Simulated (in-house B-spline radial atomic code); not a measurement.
Settings and results of a run for Bk V (Bk4+). Method: scalar-relativistic (X2C) AM05, spin-polarised, spherical fractional occupations, Fermi nucleus of rms radius 5.81532 fm. Calculated with a B-spline radial code for spherical atoms.

Command:
```bash
python run_scf.py task.json out
```
Settings (nuclear radius in fm, mass in u):
```
Z                97
configuration    [Rn] 5f7
hamiltonian      x2c
method           am05
spin_polarised   True
nucleus          fermi
rms_radius       5.81532
atomic_mass      247.07031
speed_of_light   137.035999084
```

Output (hartree, bohr):
```
 radial grid: 73 intervals, B-splines of order 8, outer radius 40.8511 bohr

 iter        energy (Eh)    residual
    1      -32046.176595    1.79e+00
    2      -32059.420620    7.33e-01
    3      -32068.572914    1.82e-01
    4      -32069.107719    5.32e-02
    5      -32069.158262    2.41e-02
    6      -32069.168454    4.25e-03
    7      -32069.168627    2.11e-03
    8      -32069.168776    1.94e-04
    9      -32069.168777    7.49e-06
   10      -32069.168777    7.08e-07

 total energy                    -32069.16878
 kinetic                           40487.5925
 electron-nucleus                 -83805.9833
 Hartree                           11768.9449
 exchange-correlation               -519.7229

 orbital      occ     eigenvalue          <r>       <r^2>       <1/r>       r_max
 1s up      1.000     -4827.5162    0.0116327 0.000197782     158.943    0.006259
 1s down    1.000     -4827.5163    0.0116327 0.000197782     158.943    0.006259
 2s up      1.000      -922.3839    0.0517872  0.00325508     38.3776     0.04423
 2s down    1.000      -922.3820     0.051787  0.00325504     38.3777     0.04423
 2p up      3.000      -759.6319    0.0490694   0.0029729     26.6369     0.03761
 2p down    3.000      -759.6301    0.0490691  0.00297285      26.637     0.03761
 3s up      1.000      -238.1357     0.135833   0.0212883     13.3952      0.1265
 3s down    1.000      -238.1012     0.135826   0.0212863     13.3963      0.1265
 3p up      3.000      -193.2991     0.140618   0.0230733     10.3435      0.1297
 3p down    3.000      -193.2633      0.14061   0.0230709     10.3444      0.1297
 3d up      5.000      -154.2485     0.129399   0.0195735     9.25542      0.1066
 3d down    5.000      -154.2194     0.129388   0.0195703      9.2562      0.1066
 4s up      1.000       -63.7410     0.293901   0.0976966     5.61594      0.2811
 4s down    1.000       -63.7165     0.293918   0.0977024     5.61484      0.2811
 4p up      3.000       -49.0162     0.317274    0.114487      4.5569      0.3013
 4p down    3.000       -48.9938     0.317255    0.114463      4.5566      0.3013
 4d up      5.000       -34.3448      0.33007    0.125382     4.03036      0.3053
 4d down    5.000       -34.3200     0.329991    0.125301     4.03062      0.3053
 5s up      1.000       -15.8174      0.60222    0.405664     2.48863      0.5758
 5s down    1.000       -15.7085      0.60073    0.403686     2.49748      0.5749
 5p up      3.000       -11.1048     0.676743    0.514185      2.0491      0.6391
 5p down    3.000       -10.9698     0.674712    0.511225     2.05742      0.6378
 4f up      7.000       -19.6878     0.321832    0.120623     3.67471      0.2619
 4f down    7.000       -19.6522     0.321689    0.120468     3.67532       0.262
 5d up      5.000        -6.1955     0.787387    0.703462     1.69429      0.7188
 5d down    5.000        -6.0366     0.785205     0.70021     1.70144      0.7163
 6s up      1.000        -3.6202      1.29334      1.8635     1.05649       1.199
 6s down    1.000        -3.4761      1.30741     1.90551     1.04193       1.205
 6p up      3.000        -2.4222      1.55799     2.71164     0.83684       1.418
 6p down    3.000        -2.3168      1.58611     2.81144    0.818165       1.434
 5f up      7.000        -1.8050      1.10543     1.44958     1.18409       0.884
```

Run time, properties included: 0.39 s on 1 thread of Arm Neoverse V2, with other jobs on the host.

One-electron X2C: radii and densities carry no picture-change correction, so inner-shell <1/r> comes out high (for 1s by about 2 % at Z = 33, 5 % at 54, 10 % at 75, 30 % at 118) and <r> low.
